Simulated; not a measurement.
Results of a calculation; reference values are marked as such.
Q: These are the eigenvalues of the occupied orbitals of an atom or ion with whole-number occupations (eV). Code: a radial shooting solver on a logarithmic mesh with Libxc functionals. Model: scalar-relativistic Kohn-Sham, BLYP, spin-polarised, spherical densities, finite nucleus; Fermi nuclear charge, rms radius of each element as measured or else 0.836 A^(1/3) + 0.57 fm.

1s up: -153946.2
1s down: -153900.2
2s up: -37987.36
2s down: -37907.06
2p up: -32640.11
2p down: -32551.36

Which element is it, and in what charge state? The configuration may be excited. Open shells, if any, are filled with parallel spins first.

A: Z = 100, fermium, charge +92: Fm92+ in [He] 2s2 2p4. The list shows which subshells hold electrons but not how many an open one holds; the 1s level, -5657.4 hartree, gives Z - s = 106.4 by -(Z - s)^2/2, which with screening and relativity narrows Z to a few neighbours, and the depths of the outer levels then fix element, charge and occupations together.

The run behind this took 0.11 s (wall time) on one thread (processor not recorded).
